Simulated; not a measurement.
Effect of the nuclear size on neutral radon, [Rn]. All-electron calculation, Dirac Kohn-Sham, LDA (Slater exchange, Perdew-Wang correlation), spin-unpolarised, spherical densities, finite nucleus; Fermi nuclear charge, rms radius 5.6915 fm. Program: a radial shooting solver on a logarithmic mesh with Libxc functionals. The rms radius is varied about that value; shifts are against it.

| rms radius (fm) | total energy shift (eV) | density at nucleus (e/bohr^3) | 1s1/2 shift (meV) | 2s1/2 shift (meV) | 5p1/2 shift (meV) | 6s1/2 shift (meV) | 6p1/2 shift (meV) | 6p3/2 shift (meV) | 7s1/2 (empty) shift (meV) |
|---|---|---|---|---|---|---|---|---|---|
| 4.9288 | -50.4 | 4.014e+06 | -19900 | -3150 | -0.251 | -6.53 | 0.149 | 0.438 | -0.510 |
| 5.3272 | -24.6 | 3.866e+06 | -9690 | -1530 | -0.124 | -3.18 | 0.072 | 0.213 | -0.248 |
| 5.6915 | 0 | 3.744e+06 | 0.000 | 0.000 | 0.000 | 0.000 | 0.000 | 0.000 | 0.000 |
| 5.9875 | 20.6 | 3.653e+06 | 8110 | 1280 | 0.106 | 2.66 | -0.060 | -0.179 | 0.208 |
| 7.0575 | 99.3 | 3.373e+06 | 39200 | 6190 | 0.532 | 12.8 | -0.290 | -0.862 | 1.00 |

Slopes of the eigenvalues against <r^2> in GHz/fm^2, as finite differences over the two radii next to the reference (eigenvalue slopes, not the field-shift constants of lines): 1s1/2 576000, 2s1/2 91100, 5p1/2 7.44, 6s1/2 189, 6p1/2 -4.30, 6p3/2 -12.7, 7s1/2 (empty) 14.8.

Run times: 5 timed runs behind this needed 0.27 to 0.29 s of wall time each (median 0.27 s), on one thread (processor not recorded).
